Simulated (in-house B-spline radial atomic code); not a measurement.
## One electron outside the [Ar] 3d10 core: Mc LXXXVII (Mc86+)

Computed with an all-electron radial atomic-structure program (B-spline basis), no-pair Dirac-Coulomb Hamiltonian, finite nucleus. Rungs: frozen-core Dirac-Hartree-Fock (DHF); Brueckner orbitals from the second-order correlation potential; the same with the Coulomb interaction screened by the core and the hole-particle interaction summed; Breit and QED terms from differences of relaxed Dirac-Fock atoms, where computed. Partial waves beyond l = 6 are extrapolated. The tables show a selection of states; those near core-excited levels, with erratic corrections or far from their DHF start are never shown.

The configuration is carried over from the isoelectronic series.

Command:
```bash
python run_mb.py task.json out
```
Settings (nuclear radius in fm, box in bohr, cutoff in hartree):
```
basis_form          2
Z                   115
core_configuration  [Ar] 3d10
rms_radius          6.10357
mass_number         290
speed_of_light      137.036
box_radius          2.428
lmax                6
intervals           56
virtual_cutoff      26450.0
```

Run time, properties included: 81 s on 1 thread of Arm Neoverse V1 (shared host).

Removal energies (eV):

| state | DHF | second order | screened | Breit + QED | final |
| --- | --- | --- | --- | --- | --- |
| 4s1/2 | 8882.4 | 8885.09 | 8885 | -22.9 | 8862.06 |
| 4p1/2 | 8668.99 | 8672.07 | 8671.97 | -23.8 | 8648.12 |
| 4p3/2 | 7507.15 | 7509.15 | 7509.09 | -10.8 | 7498.27 |
| 4d3/2 | 7205.75 | 7208.31 | 7208.24 | -8.1 | 7200.14 |
| 4d5/2 | 7002.76 | 7004.96 | 7004.9 | -5.66 | 6999.24 |
| 4f5/2 | 6702.53 | ? | ? | ? | ? |
| 4f7/2 | 6635.63 | ? | ? | ? | ? |

Problem. What does correlation do to 4f5/2?

Solution. It adds 2.31 eV to the removal energy in second order and 2.265 eV with screening, giving 6704.8 eV before Breit and QED terms, which weren't computed for this state.

Problem. What does correlation do to 4f7/2?

Solution. It adds 2.037 eV to the removal energy in second order and 2 eV with screening, giving 6637.63 eV before Breit and QED terms, which weren't computed for this state.

Electric-dipole lines from 4s1/2 (reduced matrix elements in atomic units, length form, static core polarisation, sign of DHF taken positive):

```csv
upper,DHF,+ core polarisation,+ Brueckner,λ (nm),A (s⁻¹)
4p1/2,0.1592,0.1554,0.1553,5.7954,1.26e+11
```

Magnetic hyperfine constants per unit nuclear g factor (MHz, nucleus as a uniformly magnetised ball; they apply to isotopes with nuclear spin):

| state | DHF | + core polarisation | + Brueckner |
| --- | --- | --- | --- |
| 4s1/2 | 2.769e+07 | 2.836e+07 | 2.839e+07 |
| 4p1/2 | 1.276e+07 | 1.307e+07 | 1.309e+07 |
| 4p3/2 | 361800 | 382000 | 382600 |
